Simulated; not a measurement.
Consider the redistribution: `[Cl][InH][Cl]` + `C[Se][In]([F])[F]` → `C[Se][InH][Cl]` + `[F][In]([F])[Cl]`.

Program: an electronic-structure code. Geometries: PBE0-D4/def2-TZVP. ΔE: electronic, gas phase. CCSD(T)/CBS adds triple-zeta CCSD(T) − MP2 to the extrapolated MP2 energy (def2 sets, frozen cores). def2 core potentials past Kr. For In, Se outer-core shells are correlated without core-valence functions, which leaves a few kJ/mol of doubt a bond. Scalar relativity is left out up to krypton. Each species was taken in one conformer, which may not be the lowest.

`[Cl][InH][Cl]`:

Z-matrix (Å, degrees):
```
In
Cl 1 2.312
Cl 1 2.312 2 111.9
H 1 1.694 2 124.1 3 -180.0
```

`C[Se][In]([F])[F]`:

Cartesian coordinates in Å:
```
C -0.917 0.751 0.975
Se 0.469 1.440 -0.237
In 1.153 -0.715 -1.194
F 0.300 -2.362 -0.613
F 2.501 -1.079 -2.531
H -0.486 0.072 1.706
H -1.311 1.632 1.479
H -1.709 0.262 0.415
```

`C[Se][InH][Cl]`:

Cartesian coordinates in Å:
```
C -1.385 0.009 0.548
Se -0.414 -1.483 -0.277
In 1.721 -0.333 -0.771
Cl 1.649 1.911 -0.099
H -1.445 0.849 -0.139
H -2.383 -0.372 0.759
H -0.899 0.312 1.471
H 3.157 -0.893 -1.492
```

`[F][In]([F])[Cl]`:

Z-matrix (Å, degrees):
```
In
F 1 1.923
Cl 1 2.277 2 122.6
F 1 1.923 2 114.8 3 180.0
```

```tsv
species	CCSD(T)/CBS(def2) energy (Eh)
`[Cl][InH][Cl]`	-1110.06218
`C[Se][In]([F])[F]`	-2830.05920
`C[Se][InH][Cl]`	-3090.83754
`[F][In]([F])[Cl]`	-849.27843
```

Work out ΔE.

ΔE = (-3090.83754) + (-849.27843) − (-1110.06218) − (-2830.05920) = 0.00541 Eh = +3.4 kcal/mol.

Largest T1 diagnostic among the species: 0.016.

Leaving LDA and LC-ωPBE aside and taking each functional with its dispersion term where it has one, the values, not all of them listed here, spread over 0.9 kcal/mol, from PBE-QIDH to BLYP-D4.

Wall-clock times of runs on species here (4 to 8 atoms): PBE0-D4/def2-TZVP relaxation (4 runs), 9 to 72 s each; PBE0-D4/def2-TZVP vibrational analysis (4 runs), 38 s to 2.7 min each. They ran on 2 to 4 threads of Arm Neoverse V2 (where recorded). Some hosts were shared, so the times are rough. The program was a development build.
